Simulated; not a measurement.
`C[SiH2]CC=S` + `CS[SiH3]` → `[SiH3]SCC=S` + `C[SiH2]C`  (formal exchange of groups at a C–C bond)

Program: an electronic-structure code. Geometries: PBE0-D4/def2-TZVP. ΔE: electronic, gas phase. CCSD(T)/CBS is the MP2 limit (def2-TZVPP, def2-QZVPP) plus CCSD(T) − MP2 in def2-TZVPP, frozen cores. Functionals use def2-TZVPP. One conformer a species, not always the lowest.

`C[SiH2]CC=S`:

Z-matrix (Å, degrees):
```
C
Si 1 1.867
H 1 1.093 2 111.3
H 1 1.092 2 111.0 3 120.8
H 1 1.092 2 110.3 3 -119.7
C 2 1.907 1 111.4 3 -58.2
H 2 1.485 1 110.8 3 -177.9
H 2 1.489 1 110.6 3 60.8
C 6 1.468 2 109.5 1 -53.6
H 6 1.092 2 106.6 1 -174.6
H 6 1.095 2 106.8 1 67.4
S 9 1.616 6 126.5 2 -93.6
H 9 1.094 6 114.8 2 83.4
```

`CS[SiH3]`:

```xyz
9

C    -0.319    1.406    0.494
S    -0.021   -0.191    1.306
Si    0.312   -1.389   -0.416
H     0.554    1.725   -0.076
H    -0.508    2.131    1.285
H    -1.192    1.358   -0.157
H     0.580   -2.763    0.074
H     1.473   -0.890   -1.201
H    -0.879   -1.387   -1.309
```

`[SiH3]SCC=S`:

```xyz
11

Si    0.231    1.300    1.267
S     0.052   -0.835    1.270
C    -0.657   -1.134   -0.392
C     0.398   -0.838   -1.390
S     0.410    0.449   -2.358
H    -1.061    1.915    0.874
H     1.313    1.794    0.382
H     0.555    1.608    2.682
H    -1.546   -0.522   -0.544
H    -0.926   -2.193   -0.395
H     1.230   -1.545   -1.396
```

`C[SiH2]C`:

Z-matrix (Å, degrees):
```
C
Si 1 1.872
H 1 1.093 2 110.9
H 1 1.092 2 111.0 3 120.0
H 1 1.093 2 110.9 3 -120.0
C 2 1.872 1 111.5 3 60.0
H 2 1.491 1 109.5 3 -178.7
H 2 1.491 1 109.5 3 -61.3
H 6 1.092 2 111.0 1 -180.0
H 6 1.093 2 110.9 1 -60.0
H 6 1.093 2 110.9 1 60.0
```

```tsv
level	ΔE (kJ/mol)
LDA (SPW92)	-3.6
B97M-V	0.0
```

**Question.** What does CCSD(T)/CBS give? (An estimate is asked.)

**Answer.** The calculation gave: -2.4 kJ/mol. The listed levels differ from it by -1.2, 2.4 kJ/mol.

Largest T1 diagnostic among the species: 0.015.

Leaving LDA and LC-ωPBE aside and taking each functional with its dispersion term where it has one, the values, not all of them listed here, spread over 4.6 kJ/mol, from BLYP-D4 to r2SCAN0-D4. LDA lies −4.3 kJ/mol from PBE without D4. The D4 term adds −3.7 kJ/mol with B3LYP and −1.9 kJ/mol with PBE0; it sums over pairs of atoms, weighted by their polarisabilities, and B3LYP, whose exchange is more repulsive, gets the larger term.

B3LYP here is the variant with VWN-RPA as its local correlation; programs differ in this.

CCSD(T)/CBS has its own doubt, a few kJ/mol and more with outer-core shells, so smaller differences from it don't rank the levels.

Wall times of runs on species here (9 to 13 atoms): BLYP-D4/def2-TZVPP single point (4 runs), 1 to 3.3 s each; PBE0-D4/def2-TZVPP single point (4 runs), 1.2 to 4.2 s each; r2SCAN0-D4/def2-TZVPP single point (4 runs), 2.2 to 8.5 s each; PBE0-D4/def2-TZVP relaxation (4 runs), 6.5 to 44 s each; MP2/def2-QZVPP single point (4 runs), 6.5 to 31 s each; PBE0-D4/def2-TZVP vibrational analysis (4 runs), 39 s to 4 min each. They ran on 2 to 4 threads of Arm Neoverse V1 or Arm Neoverse V2 (where recorded). Some hosts were shared, and the program was a development build.
